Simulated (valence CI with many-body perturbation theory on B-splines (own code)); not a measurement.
Rg30+: electric-dipole lines

Level of theory: valence CI with perturbative core correlation (CI+MBPT): three valence electrons over a frozen Dirac-Fock core [Xe] 4f14 5d10, a basis of 8 s, 8 p, 9 d, 9 f, 6 g, 3 h, 2 i functions for each j, with the one-electron correlation potential Σ1 (screened to all orders), the two-electron term Σ2, the three-electron term Σ3, Breit, model QED; selected single and double excitations, second order for the rest (own B-spline code, finite nucleus).

The last digits are not significant, and no measured levels were compared; by estimate large intervals hold to a few tenths of a per cent, small ones and those within an open d or f shell to about a per cent. Core correlation moves these levels by up to 11000 cm⁻¹, and in measured spectra 5 to 20 % of such shifts remained as error; rates that hang on mixing are uncertain with them. The start configuration was taken from a lighter ion of the sequence.

Lines 151 to 186 of 186 in falling wavelength, among levels below 263180 cm⁻¹, chosen from the strongest by gf and those to the six lowest levels. Wavelengths and rates use the calculated energies. Electric multipoles are in the length gauge, E1 and E2 with the static RPA response of the core. Weak lines are less certain than strong ones. Lines between different terms over intervals too small for the method are left out, as are lines whose strength nearly cancels. The highest levels of a list are the least certain.

Levels are named by their leading jj configuration (3d3/2^4 stands for four electrons in 3d with j = 3/2), which in mixed levels can hold well under half, so a name can repeat and another be missing. Letters in brackets count levels of one name in rising energy.

| λ vac (nm) | Upper | Lower | A (s⁻¹) | log gf | Branch % |
| --- | --- | --- | --- | --- | --- |
| 71.77 | (5f7/2^2 6s) J=11/2 | (5f5/2^2 5f7/2) J=9/2 [b] | 3.85e+04 | -4.45 | 4.8 |
| 71.12 | (5f5/2 6s^2) J=5/2 [b] | (5f5/2^2 6s) J=7/2 | 1.15e+04 | -5.28 | 13.3 |
| 70.73 | (5f5/2 5f7/2 6s) J=7/2 [b] | (5f5/2^3) J=5/2 | 2.66e+04 | -4.80 | 4.7 |
| 69.07 | (5f5/2 5f7/2 6s) J=11/2 [b] | (5f5/2^2 5f7/2) J=11/2 [a] | 1.30e+04 | -4.95 | 4.6 |
| 68.40 | (5f7/2^2 6s) J=13/2 | (5f5/2^2 5f7/2) J=15/2 | 2.02e+04 | -4.70 | 6.0 |
| 67.89 | (5f7/2^2 6s) J=9/2 | (5f5/2^2 5f7/2) J=7/2 [b] | 1.04e+04 | -5.14 | 4.2 |
| 66.71 | (5f7/2^2 6s) J=7/2 | (5f5/2^2 5f7/2) J=5/2 [b] | 3.02e+04 | -4.79 | 4.6 |
| 64.75 | (5f5/2 5f7/2 6s) J=5/2 [a] | (5f5/2^3) J=3/2 | 1.13e+05 | -4.37 | 42.5 |
| 64.05 | (5f5/2 5f7/2 6s) J=5/2 [b] | (5f5/2^3) J=5/2 | 2.87e+04 | -4.98 | 7.2 |
| 64.04 | (5f5/2 5f7/2 6s) J=3/2 [a] | (5f5/2^3) J=5/2 | 1.59e+05 | -4.41 | 48.5 |
| 63.30 | (5f7/2^2 6s) J=9/2 | (5f5/2^2 5f7/2) J=7/2 [a] | 2.54e+04 | -4.82 | 10.3 |
| 62.62 | (5f7/2^2 6s) J=13/2 | (5f5/2^2 5f7/2) J=13/2 | 1.27e+05 | -3.98 | 38.0 |
| 60.25 | (5f5/2 5f7/2 6s) J=11/2 [a] | (5f5/2^3) J=9/2 | 5.79e+03 | -5.42 | 14.1 |
| 59.59 | (5f5/2 5f7/2 6s) J=3/2 [b] | (5f5/2^3) J=5/2 | 2.36e+05 | -4.30 | 18.0 |
| 59.22 | (5f5/2 5f7/2 6s) J=9/2 [a] | (5f5/2^3) J=9/2 | 2.54e+03 | -5.88 | 4.7 |
| 59.18 | (5f7/2^2 6s) J=7/2 | (5f5/2^2 5f7/2) J=7/2 [a] | 9.62e+04 | -4.39 | 14.7 |
| 59.11 | (5f7/2^2 6s) J=9/2 | (5f5/2^2 5f7/2) J=9/2 [a] | 8.62e+04 | -4.35 | 34.9 |
| 58.54 | (5f7/2^2 6s) J=11/2 | (5f5/2^2 5f7/2) J=13/2 | 3.63e+05 | -3.65 | 45.1 |
| 58.36 | (5f7/2^2 6s) J=7/2 | (5f5/2^2 5f7/2) J=5/2 [a] | 1.63e+04 | -5.18 | 2.5 |
| 58.33 | (5f5/2 5f7/2 6s) J=7/2 [a] | (5f5/2^3) J=9/2 | 7.43e+04 | -4.52 | 52.4 |
| 57.76 | (5f5/2 5f7/2 6s) J=5/2 [b] | (5f5/2^3) J=3/2 | 2.04e+03 | -6.21 | 0.5 |
| 57.75 | (5f5/2 5f7/2 6s) J=3/2 [a] | (5f5/2^3) J=3/2 | 1.26e+04 | -5.60 | 3.8 |
| 55.74 | (5f5/2 5f7/2 6s) J=9/2 [b] | (5f5/2^3) J=9/2 | 2.57e+05 | -3.92 | 75.4 |
| 55.57 | (5f7/2^2 6s) J=11/2 | (5f5/2^2 5f7/2) J=9/2 [a] | 2.84e+03 | -5.80 | 0.4 |
| 55.51 | (5f7/2^2 6s) J=7/2 | (5f5/2^2 5f7/2) J=9/2 [a] | 3.20e+05 | -3.93 | 49.0 |
| 54.50 | (5f7/2^2 6s) J=13/2 | (5f5/2^2 5f7/2) J=11/2 [a] | 2.42e+02 | -6.82 | 0.1 |
| 54.40 | (5f7/2^2 6s) J=9/2 | (5f5/2^2 5f7/2) J=11/2 [a] | 8.21e+03 | -5.44 | 3.3 |
| 54.26 | (5f5/2 5f7/2 6s) J=7/2 [b] | (5f5/2^3) J=9/2 | 3.63e+05 | -3.89 | 64.5 |
| 54.11 | (5f5/2 5f7/2 6s) J=3/2 [b] | (5f5/2^3) J=3/2 | 4.82e+05 | -4.07 | 36.8 |
| 51.49 | (5f5/2 5f7/2 6s) J=1/2 | (5f5/2^3) J=3/2 | 4.11e+05 | -4.49 | 30.7 |
| 51.38 | (5f7/2^2 6s) J=11/2 | (5f5/2^2 5f7/2) J=11/2 [a] | 7.67e+04 | -4.44 | 9.5 |
| 49.25 | (5f5/2 5f7/2 6s) J=11/2 [b] | (5f5/2^3) J=9/2 | 3.10e+04 | -4.87 | 10.9 |
| 47.59 | (5f7/2^2 6s) J=7/2 | (5f5/2^3) J=5/2 | 6.78e+02 | -6.74 | 0.1 |
| 41.31 | (5f7/2^2 6s) J=9/2 | (5f5/2^3) J=9/2 | 1.29e+04 | -5.48 | 5.2 |
| 39.55 | (5f7/2^2 6s) J=11/2 | (5f5/2^3) J=9/2 | 1.43e+03 | -6.40 | 0.2 |
| 39.52 | (5f7/2^2 6s) J=7/2 | (5f5/2^3) J=9/2 | 5.08e+02 | -7.02 | 0.1 |

Time and hardware: the run behind this took 2.8 min of wall time on one thread of Arm Neoverse V1. The host was shared, so the time is rough.
